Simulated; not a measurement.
PBE against B3LYP (VWN5) for F3Ge, multiplicity 2. Each level is taken at its own relaxed geometries (where no basis is named, def2-TZVP; DFT functionals carry a dispersion term only where D3 is named).

The structure compared is the lowest at B3LYP (VWN5) among those that both levels reach and that pass the checks made (modes over 15 cm⁻¹, clear bonding, no singlet with degenerate open orbitals and, where defined, T1 under 0.022 for singlets or 0.03 for open shells and <S²> within 0.1 of the pure value). Its geometry at B3LYP (VWN5):

```xyz
4

F     -1.0113    -1.1920    -0.4012
Ge    -0.0475    -0.0559     0.4884
F      1.5896    -0.2756    -0.0433
F     -0.5308     1.5235    -0.0438
```
Charge 0, spin multiplicity 2.

```
quantity                                 PBE  B3LYP (VWN5)  PBE − B3LYP (VWN5)
-------------------------------------  -----  ------------  ------------------
mean F–Ge bond (Å)                     1.751         1.735              +0.016
highest mode (cm⁻¹)                      674           702                 -28
harmonic zero-point energy (kcal/mol)   3.75          3.92               -0.17
```

The ab initio and DFT runs are unrestricted. Only some starts were tried; other isomers or loose complexes may lie lower. Modes are matched by rank, not by symmetry. 

B3LYP (VWN5) is itself an approximate functional, so these are differences between two approximations. Differences are taken before rounding.
Like structures have the same bonds, angles within 12° and torsions within 30°; open shells and d-metal species must also agree within 0.045 Å and 12 % in the top mode, and such a diatomic may not be both longer by over 0.015 Å and stiffer by over 3 % at one level, to screen out the grossest mismatches of electronic state.
Bonds are judged by distance (1.2 times the sum of covalent radii, 1.32 for bridging hydrogen, 1.5 where pieces are held stiffly; atoms across a flat four-ring of two O, N, S or halogen bridges, and doubly bridged s-block atoms, are not joined).
